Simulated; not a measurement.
Results of a calculation; reference values are marked as such.
Species: the protactinium ion Pa60+. Configuration: [Ar] 3d10 4s2 4p1 (the NIST ground configuration).

Code: a radial shooting solver on a logarithmic mesh with Libxc functionals. Model: scalar-relativistic Kohn-Sham, PBE, spin-polarised, spherical densities, finite nucleus; open shells are filled with parallel spins first (spin-orbit coupling, left out, can overturn this in heavy ions); Fermi nuclear charge, rms radius 5.6995 fm.

Energy parts (eV):
part                       energy
total                  -657705.72
kinetic                 781728.45
electron-nucleus      -1537181.32
Hartree                 106471.37
exchange-correlation     -8724.22

Orbitals (lengths in bohr, moments of r in powers of bohr; <r^-3> diverges for s and p1/2):
orbital  occ.  eigenvalue (eV)  <r^-3>  <1/r>
1s up       1        -116528.0       -  120.2
1s down     1        -116526.5       -  120.2
2s up       1        -24600.80       -  28.39
2s down     1        -24599.98       -  28.39
2p up       3        -21126.95   45560  23.87
2p down     3        -21125.71   45560  23.87
3s up       1        -8685.035       -  10.67
3s down     1        -8683.566       -  10.67
3p up       3        -7706.005   11520  9.407
3p down     3        -7704.327   11520  9.409
3d up       5        -6879.314    1303  8.739
3d down     5        -6877.808    1303  8.741
4s up       1        -4284.587       -  5.259
4s down     1        -4276.681       -  5.261
4p up       1        -3914.486    4115  4.777
4p down     0        -3906.555    4116  4.777

The highest occupied level is 4p up at -3914.5 eV. The electron density at the nucleus is 6.31e+06 e/bohr^3 (large components only).

Cost: the run behind this took 0.18 s of wall time on one thread (processor not recorded).
